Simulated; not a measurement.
Species: Cn. Configuration: [Rn] 5f14 6d10 7s2 (a chosen configuration; the ground configuration is not known). All-electron calculation, Dirac Kohn-Sham, BLYP, spin-unpolarised, spherical densities, finite nucleus; Fermi nuclear charge, rms radius 6.07 fm (estimated from 0.836 A^(1/3) + 0.57 fm). Program: a radial shooting solver on a logarithmic mesh with Libxc functionals.

Unscreened Slater integrals over Kohn-Sham orbitals (eV). Large and small components are both included. Empty in this configuration: 7p1/2.

integral,value
"F0(6d5/2,6d5/2)",13.511
"F2(6d5/2,6d5/2)",7.0141
"F4(6d5/2,6d5/2)",4.6419
"F0(6d5/2,7s1/2)",11.152
"G2(6d5/2,7s1/2)",4.1490
"F0(6d5/2,6d3/2)",14.110
"F2(6d5/2,6d3/2)",7.3274
"G2(6d5/2,6d3/2)",7.2797
"G4(6d5/2,6d3/2)",4.8370
"F0(6d5/2,6p3/2)",15.767
"F2(6d5/2,6p3/2)",7.6334
"G1(6d5/2,6p3/2)",8.6928
"G3(6d5/2,6p3/2)",5.4395
"F0(6d5/2,7p1/2)",8.9448
"G3(6d5/2,7p1/2)",1.9342
"F0(7s1/2,7s1/2)",9.9282
"F0(7s1/2,6d3/2)",11.446
"G2(7s1/2,6d3/2)",3.6597
"F0(7s1/2,6p3/2)",12.146
"G1(7s1/2,6p3/2)",1.7010
"F0(7s1/2,7p1/2)",8.3257
"G1(7s1/2,7p1/2)",5.1568
"F0(6d3/2,6d3/2)",14.796
"F2(6d3/2,6d3/2)",7.7632
"F0(6d3/2,6p3/2)",16.758
"F2(6d3/2,6p3/2)",8.4810
"G1(6d3/2,6p3/2)",10.196
"G3(6d3/2,6p3/2)",6.3754
"F0(6d3/2,7p1/2)",9.0923
"G1(6d3/2,7p1/2)",2.3412
"F0(6p3/2,6p3/2)",19.869
"F2(6p3/2,6p3/2)",10.871
"F0(6p3/2,7p1/2)",9.4204
"G2(6p3/2,7p1/2)",0.60503
"F0(7p1/2,7p1/2)",7.3173

Timing: the run behind this took 0.29 s of wall time on one thread (processor not recorded).
